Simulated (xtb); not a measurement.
C4H14Al2O2, singlet, from a rough starting geometry (GFN-xTB shapes and energies of metal compounds can be far from the true ones); GFN2-xTB (xtb).

xtb was given this input:
```
$ xtb mol.xyz --gfn 2 --opt vtight --json

# file mol.xyz
22

Al     1.39232916     0.05088782    -0.00729066
Al    -1.41540829    -0.04408697    -0.01996742
O     -0.04110860     1.18791905     0.03311525
H     -0.06100708     2.17551538     0.05171680
C      2.34864738     0.07292746     1.72313984
H      2.22833981    -0.81529083     2.28546093
H      1.94427870     0.79965760     2.44911470
H      3.36217006     0.26758031     1.56231475
C      2.33514106     0.07295416    -1.73809864
H      2.82948373    -0.90589094    -1.93601191
H      3.14768979     0.80307614    -1.68638789
H      1.76077889     0.31725104    -2.62970688
O      0.04735833    -1.18936820    -0.04208814
H      0.06423110    -2.16660874    -0.09235338
C     -2.36943483    -0.12474582     1.78546492
H     -2.99450518    -0.92648748     1.87113746
H     -2.97797828     0.76622382     1.92110200
H     -1.60847207    -0.04230973     2.58127513
C     -2.34841121    -0.07264111    -1.78742260
H     -2.68945802    -1.08893457    -2.08181069
H     -1.86191508     0.29916422    -2.61586937
H     -3.26775715     0.52422739    -1.70741790
```

What the program printed (banner, timings and long lists left out):

```
   ID    Z sym.   atoms
    1   13 Al     1, 2
    2    8 O      3, 13
    3    1 H      4, 6-8, 10-12, 14, 16-18, 20-22
    4    6 C      5, 9, 15, 19

           -------------------------------------------------
          |                Calculation Setup                |
           -------------------------------------------------

           -------------------------------------------------
          |                 G F N 2 - x T B                 |
           -------------------------------------------------

          ...................................................
          :                      SETUP                      :
          :.................................................:
          :  # basis functions                  58          :
          :  # atomic orbitals                  56          :
          :  # shells                           32          :
          :  # electrons                        48          :
          :  max. iterations                   250          :
          :  Hamiltonian                  GFN2-xTB          :
          :  restarted?                      false          :
          :  GBSA solvation                  false          :
          :  PC potential                    false          :
          :  electronic temp.          300.0000000     K    :
          :  accuracy                    1.0000000          :
          :  -> integral cutoff          0.2500000E+02      :
          :  -> integral neglect         0.1000000E-07      :
          :  -> SCF convergence          0.1000000E-05 Eh   :
          :  -> wf. convergence          0.1000000E-03 e    :
          :  Broyden damping             0.4000000          :
          :  net charge                          0          :
          :  unpaired electrons                  0          :
          ...................................................

 iter      E             dE          RMSdq      gap      omega  full diag
   1    -26.3376461 -0.263376E+02  0.110E+01    5.83       0.0  T
   2    -26.3866051 -0.489590E-01  0.712E+00    5.88       1.0  T
   3    -26.3831049  0.350024E-02  0.229E+00    4.94       1.0  T
   4    -26.3990524 -0.159475E-01  0.872E-01    5.48       1.0  T
   5    -26.4033312 -0.427885E-02  0.119E+00    5.46       1.0  T
   6    -26.4039361 -0.604866E-03  0.338E-01    5.42       1.0  T
   7    -26.4038012  0.134896E-03  0.159E-01    5.47       1.0  T
   8    -26.4039656 -0.164406E-03  0.104E-01    5.44       1.0  T
   9    -26.4039726 -0.701485E-05  0.738E-03    5.44       2.9  T
  10    -26.4039726 -0.184275E-07  0.439E-03    5.44       4.9  T
  11    -26.4039726  0.521539E-08  0.290E-03    5.44       7.3  T
  12    -26.4039727 -0.363101E-07  0.135E-03    5.44      15.8  T
  13    -26.4039727 -0.955971E-08  0.238E-04    5.44      89.5  T
  14    -26.4039727 -0.677325E-10  0.134E-04    5.44     159.2  T

   *** convergence criteria satisfied after 14 iterations ***

         :::::::::::::::::::::::::::::::::::::::::::::::::::::
         ::                     SUMMARY                     ::
         :::::::::::::::::::::::::::::::::::::::::::::::::::::
         :: total energy             -26.095596749646 Eh    ::
         :: gradient norm              0.131590658766 Eh/a0 ::
         :: HOMO-LUMO gap              5.439866259696 eV    ::
         ::.................................................::
         :: SCC energy               -26.403862448051 Eh    ::
         :: -> isotropic ES            0.103234561070 Eh    ::
         :: -> anisotropic ES          0.012919504977 Eh    ::
         :: -> anisotropic XC          0.004567010252 Eh    ::
         :: -> dispersion             -0.013324842211 Eh    ::
         :: repulsion energy           0.308265698404 Eh    ::
         :: add. restraining           0.000000000000 Eh    ::
         :: total charge              -0.000000000000 e     ::
         :::::::::::::::::::::::::::::::::::::::::::::::::::::

      -----------------------------------------------------------
     |                   =====================                   |
     |                        A N C O P T                        |
     |                   =====================                   |
     |               Approximate Normal Coordinate               |
     |                Rational Function Optimizer                |
      -----------------------------------------------------------
      -----------------------------------------------------------
     |                   =====================                   |
     |                        A N C O P T                        |
     |                   =====================                   |
     |               Approximate Normal Coordinate               |
     |                Rational Function Optimizer                |
      -----------------------------------------------------------

          ...................................................
          :                      SETUP                      :
          :.................................................:
          :   optimization level         verytight          :
          :   max. optcycles                   440          :
          :   ANC micro-cycles                  20          :
          :   degrees of freedom                60          :
          :.................................................:
          :   RF solver                   davidson          :
          :   write xtbopt.log                true          :
          :   linear?                        false          :
          :   energy convergence         0.1000000E-06 Eh   :
          :   grad. convergence          0.2000000E-03 Eh/α :
          :   maxmium RF displ.          1.0000000          :
          :   Hlow (freq-cutoff)         0.1000000E-01      :
          :   Hmax (freq-cutoff)         5.0000000          :
          :   S6 in model hess.         20.0000000          :
[...]
 * total energy  :   -26.1100850 Eh     change       -0.9654983E-06 Eh
 * total energy  :   -26.1100861 Eh     change       -0.1095739E-05 Eh
 * total energy  :   -26.1100870 Eh     change       -0.9785970E-06 Eh
 * total energy  :   -26.1100882 Eh     change       -0.1176232E-05 Eh
 * total energy  :   -26.1100894 Eh     change       -0.1227346E-05 Eh
 * total energy  :   -26.1100906 Eh     change       -0.1178554E-05 Eh
 * total energy  :   -26.1100916 Eh     change       -0.9886669E-06 Eh
 * total energy  :   -26.1100923 Eh     change       -0.6789440E-06 Eh
 * total energy  :   -26.1100926 Eh     change       -0.3285860E-06 Eh
 * total energy  :   -26.1100927 Eh     change       -0.1145987E-06 Eh
 * total energy  :   -26.1100927 Eh     change        0.2963172E-07 Eh
 * total energy  :   -26.1100928 Eh     change       -0.5487293E-07 Eh
   *** GEOMETRY OPTIMIZATION CONVERGED AFTER 57 ITERATIONS ***
         :: total energy             -26.110092759214 Eh    ::
[...]
        15        2.0000           -0.4353777             -11.8472
        16        2.0000           -0.4348701             -11.8334
        17        2.0000           -0.4338033             -11.8044
        18        2.0000           -0.4327187             -11.7749
        19        2.0000           -0.4305191             -11.7150
        20        2.0000           -0.4293010             -11.6819
        21        2.0000           -0.4116669             -11.2020
        22        2.0000           -0.3848876             -10.4733
        23        2.0000           -0.3465263              -9.4295
        24        2.0000           -0.3440568              -9.3623 (HOMO)
        25                         -0.1361979              -3.7061 (LUMO)
        26                         -0.0945015              -2.5715
        27                         -0.0901073              -2.4519
        28                         -0.0528210              -1.4373
        29                         -0.0515125              -1.4017
        30                         -0.0235291              -0.6403
        31                          0.0312510               0.8504
        32                          0.0448616               1.2207
        33                          0.0743256               2.0225
        34                          0.0753796               2.0512
        35                          0.0839321               2.2839
       ...                                ...                  ...
        56                          1.2088382              32.8942
      -------------------------------------------------------------
                  HL-Gap            0.2078589 Eh            5.6561 eV
             Fermi-level           -0.2401274 Eh           -6.5342 eV

     #   Z          covCN         q      C6AA      α(0)
     1  13 Al       3.888     0.349    93.809    19.737
     2  13 Al       3.888     0.349    93.809    19.736
     3   8 O        2.260    -0.386    20.529     6.119
     4   1 H        0.806     0.303     0.711     1.324
     5   6 C        3.609    -0.230    25.731     7.327
     6   1 H        0.924     0.023     2.683     2.561
     7   1 H        0.924     0.050     2.316     2.380
     8   1 H        0.924     0.023     2.683     2.562
     9   6 C        3.609    -0.230    25.730     7.327
    10   1 H        0.924     0.023     2.686     2.563
    11   1 H        0.924     0.024     2.680     2.560
    12   1 H        0.924     0.050     2.316     2.380
    13   8 O        2.260    -0.386    20.529     6.119
    14   1 H        0.806     0.303     0.711     1.324
    15   6 C        3.609    -0.230    25.731     7.327
    16   1 H        0.924     0.023     2.682     2.561
    17   1 H        0.924     0.023     2.684     2.562
    18   1 H        0.924     0.050     2.316     2.380
    19   6 C        3.609    -0.230    25.730     7.327
    20   1 H        0.924     0.023     2.683     2.562
    21   1 H        0.924     0.050     2.316     2.380
    22   1 H        0.924     0.023     2.682     2.561

 Mol. C6AA /au·bohr⁶  :       4710.254388
 Mol. C8AA /au·bohr⁸  :     164081.072970
 Mol. α(0) /au        :        113.676588

Wiberg/Mayer (AO) data.
largest (>0.10) Wiberg bond orders for each atom

 ---------------------------------------------------------------------------
     #   Z sym  total        # sym  WBO       # sym  WBO       # sym  WBO
 ---------------------------------------------------------------------------
     1  13 Al   3.800 --     9 C    0.960     5 C    0.960     3 O    0.718
                            13 O    0.718
     2  13 Al   3.800 --    19 C    0.960    15 C    0.960    13 O    0.718
                             3 O    0.718
     3   8 O    2.420 --     4 H    0.870     1 Al   0.718     2 Al   0.718
     4   1 H    0.908 --     3 O    0.870
     5   6 C    3.900 --     1 Al   0.960     8 H    0.943     6 H    0.943
                             7 H    0.933
     6   1 H    0.999 --     5 C    0.943
     7   1 H    0.995 --     5 C    0.933
     8   1 H    0.999 --     5 C    0.943
     9   6 C    3.900 --     1 Al   0.960    10 H    0.943    11 H    0.943
                            12 H    0.933
    10   1 H    0.999 --     9 C    0.943
    11   1 H    0.999 --     9 C    0.943
    12   1 H    0.995 --     9 C    0.933
    13   8 O    2.420 --    14 H    0.870     2 Al   0.718     1 Al   0.718
    14   1 H    0.908 --    13 O    0.870
    15   6 C    3.900 --     2 Al   0.960    17 H    0.943    16 H    0.943
                            18 H    0.933
    16   1 H    0.999 --    15 C    0.943
    17   1 H    0.999 --    15 C    0.943
    18   1 H    0.995 --    15 C    0.933
    19   6 C    3.900 --     2 Al   0.960    20 H    0.943    22 H    0.943
                            21 H    0.933
    20   1 H    0.999 --    19 C    0.943
    21   1 H    0.995 --    19 C    0.933
    22   1 H    0.999 --    19 C    0.943
 ---------------------------------------------------------------------------

Topologies differ in total number of bonds
Writing topology from bond orders to xtbtopo.mol

molecular dipole:
                 x           y           z       tot (Debye)
 q only:       -0.000      -0.000       0.000
   full:       -0.000       0.000       0.000       0.001
molecular quadrupole (traceless):
                xx          xy          yy          xz          yz          zz
 q only:       -6.767      -0.366      10.471       0.002       0.008      -3.705
  q+dip:       -8.395      -0.356       8.325       0.006      -0.008       0.070
   full:       -5.262      -0.378      12.519      -0.001       0.006      -7.258

optimized geometry written to: xtbopt.xyz

           -------------------------------------------------
          | TOTAL ENERGY              -26.110092759214 Eh   |
          | GRADIENT NORM               0.000136533540 Eh/α |
          | HOMO-LUMO GAP               5.656127542439 eV   |
           -------------------------------------------------
```
